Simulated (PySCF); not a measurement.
**Two-component Hartree-Fock for No⁸⁹⁺ (nobelium, charge +89)**

Start: [Ne] 3s2 3p1; 3p1/2 filled at m_j = +1/2. Calculated with PySCF 2.14 in an even-tempered Gaussian basis (17 s from 41 bohr⁻², ratio 2.4; 15 p from 53 bohr⁻², ratio 2.4; 4 d from 170 bohr⁻², ratio 2.6; 4 f from 260 bohr⁻², ratio 2.6): generalised Hartree-Fock with the X2C-1e Hamiltonian and a Gaussian nucleus; one run each with spin-orbit coupling (SO) switched off, then screened by Boettger's factors.

```
spinor shell  electrons  ε, spin-free (eV)  ε, screened SO (eV)  weight of nominal j (screened SO)  rms radius, screened SO (bohr)
       1s1/2          2          -159744.7            -159586.9                              1.000                          0.0129
       2s1/2          2           -38471.3             -38418.4                              1.000                          0.0519
       2p1/2          2           -32560.3             -37566.3                              1.000                          0.0429
       2p3/2          4           -32560.3             -30927.9                              1.000                          0.0534
       3s1/2          2           -15475.4             -15459.2                              1.000                           0.127
       3p1/2          1           -13834.7             -15199.0                              1.000                           0.118
```

```csv
quantity,spin-free,screened SO
E (hartree),-24771.24677,-24958.56423
M_J,1/2,1/2
⟨J²⟩,1.105,0.750
⟨L²⟩,2.000,2.119
⟨S²⟩,0.750,0.869
```

Each row is a mean over spinors that exchange with the open shell spreads, by up to 39.843 eV (2p1/2).

Breit and QED terms are absent; they matter most for the inner s and p1/2 levels.

Densities and radii are taken from the X2C orbitals without a picture-change correction, which distorts them close to the nucleus.

Without spin-orbit coupling the j labels of p, d and f shells carry no meaning; the spin-free column gives the mean over the occupied spinors of each nl shell, and its ⟨J²⟩ belongs to a mixture of degenerate components.
